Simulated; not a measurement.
The gradient vanishes at this geometry of Ge2H3O (point group Cs).

```xyz
6

Ge    -0.1402     0.5108     0.0544
Ge     2.2830     0.6272     0.0423
O     -1.1106    -0.9868    -0.0910
H     -1.2192     1.6387     0.1814
H      2.2484    -0.9627    -0.1217
H     -2.0614    -0.8272    -0.0654
```
Charge 0, spin multiplicity 2.

Task: A frequency calculation with B3LYP (VWN5)-D3(BJ)/def2-TZVP, unrestricted follows. What does it show?

Result: Minimum. Vibrational wavenumbers (cm⁻¹): 115, 136, 244, 289, 451, 557, 683, 748, 913, 1889, 2000, 3809. The finite-difference Hessian keeps the D3 coordination weights fixed. Another start of this set ends 0.196 eV lower at this level (bonds 1 Ge–Ge, 2 Ge–H, 1 Ge–O, 1 H–O; C1). At this point <S²> = 0.75.
